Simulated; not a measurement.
Reactions of `B[SiH2]C(=N)O`.

Gas-phase electronic energies from the program, PBE0-D4/def2-TZVP geometries. CBS: MP2 limit from def2 TZ/QZ plus the TZ coupled-cluster correction, frozen cores. This one scheme is used for every species. Functionals use def2-TZVPP. One conformer a species, not always the lowest. Close contacts that the SMILES don't draw, and that count in the energies: Cl···B 2.28 Å in `B[SiH2][SiH2]Cl`.

```
                                                                     reaction  ωB97M-V (kJ/mol)
                    `B[SiH2]C(=N)O` + `[SiH3]Cl` → `B[SiH2][SiH2]Cl` + `N=CO`               -29
                                              `B[SiH2]C(=N)O` → `CB1O[SiH]1N`              -368
                    `B[SiH2]C(=N)O` + `N[SiH2]F` → `B[SiH2]N[SiH2]F` + `N=CO`               -75
                          `B[SiH2]C(=N)O` + `N#CO` → `BOC#N` + `N=C(O)[SiH3]`              -165
                          `B[SiH2]C(=N)O` + `CNBN` → `BNBNC` + `N=C(O)[SiH3]`              -162
                        `B[SiH2]C(=N)O` + `N=C=O` → `BN=C=O` + `N=C(O)[SiH3]`              -152
                                             `B[SiH2]C(=N)O` → `B[Si]1(O)CN1`              -111
                               `B[SiH2]C(=N)O` + CH₃OH → `B[SiH2]OC` + `N=CO`              -113
`B[SiH2]C(=N)O` + `F[SiH2]C(F)[SiH3]` → `N=C(O)[SiH2][SiH3]` + `BC(F)[SiH2]F`               -74
                                          `B[SiH2]C(=N)O` → `B/N=C(/O)[SiH3]`              -151
```

**Question.** Give the CCSD(T)/CBS values in the same order. (Estimate.)

**Answer.** The calculation gave: -26, -365, -71, -163, -159, -147, -113, -111, -71, -145 kJ/mol.

Largest T1 diagnostic: 0.018, for `N=C=O`.

Wall-clock times of runs on species here (4 to 13 atoms): PBE0-D4/def2-TZVPP single point (21 runs), 0.85 to 5.5 s each; wB97M-V/def2-TZVPP single point (21 runs), 3.4 to 21 s each; PBE0-D4/def2-TZVP relaxation (21 runs), 5.5 to 78 s each; CCSD(T)/def2-TZVPP single point (21 runs), 2.6 s to 6.9 min each. They ran on 2 to 4 threads of various AMD EPYC, Arm Neoverse and Intel Xeon processors (where recorded). Some hosts were shared, so the times are rough. The program was a development build.
